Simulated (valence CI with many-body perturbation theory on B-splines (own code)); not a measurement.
## Es XXXVII: magnetic and hyperfine properties of the levels

Computed by configuration interaction combined with many-body perturbation theory (CI+MBPT): three valence electrons over a frozen Dirac-Fock core [Kr] 4d10 4f14, radial functions for each j: 11 s, 11 p, 9 d, 7 f, 5 g, 2 h, 1 i, with the one-electron correlation potential Σ1 (screened to all orders), the two-electron term Σ2, the three-electron term Σ3, Breit, model QED; selected single and double excitations, second order for the rest (own B-spline code, finite nucleus).

No measured spectrum was set against this ion. As an estimate, large intervals hold to a few tenths of a per cent, small ones and those within an open d or f shell to about a per cent. The list stops below the first excitations out of the core.

A/g_I is the dipole constant over the nuclear g factor μ/I (μ in nuclear magnetons, uniformly magnetised nucleus), B/Q the quadrupole constant per barn. Both hold the static response of the core; the bare values leave it out. Large factors of s and p1/2 electrons are usually good to 5 to 10 %; those of open d and f shells near neutrality can be off by tens of per cent, and small factors of p3/2, d and f electrons come from cancelling terms and can be off by a factor of two or in sign, in half-filled shells by more. B is blank for J = 1/2, where it vanishes, and for nearly pure S terms. Energies count from the lowest level.

Levels are named by their leading jj configuration (3d3/2^4 stands for four electrons in 3d with j = 3/2), which in mixed levels can hold well under half, so a name can repeat and another be missing. Letters in brackets count levels of one name in rising energy.

| Level | E (cm⁻¹) | g | A/g_I (MHz) | A/g_I bare | B/Q (MHz/b) | B/Q bare |
| --- | --- | --- | --- | --- | --- | --- |
| (5s^2 5p1/2) J=1/2 | 0 | 0.661 | 815000 | 785000 |  |  |
| (5s 5p1/2^2) J=1/2 | 665110 | 2.111 | 2260000 | 2180000 |  |  |
| (5s^2 5p3/2) J=3/2 | 951250 | 1.331 | 45200 | 41600 | 105000 | 100000 |
| (5s 5p1/2 5p3/2) J=3/2 [a] | 1538300 | 1.642 | 470000 | 450000 | 86200 | 82000 |
| (5s 5p1/2 5p3/2) J=5/2 | 1587800 | 1.347 | 644000 | 618000 | 81000 | 77000 |
| (5s 5p1/2 5p3/2) J=3/2 [b] | 1650500 | 1.008 | 25800 | 23300 | 61100 | 58300 |
| (5s 5p1/2 5p3/2) J=1/2 | 1656600 | 1.274 | -924000 | -893000 |  |  |

The run behind this took 1.9 min of wall time on one thread of Intel Xeon Platinum 8259CL (Skylake/Cascade Lake). The host was shared with other jobs, which can slow a run.
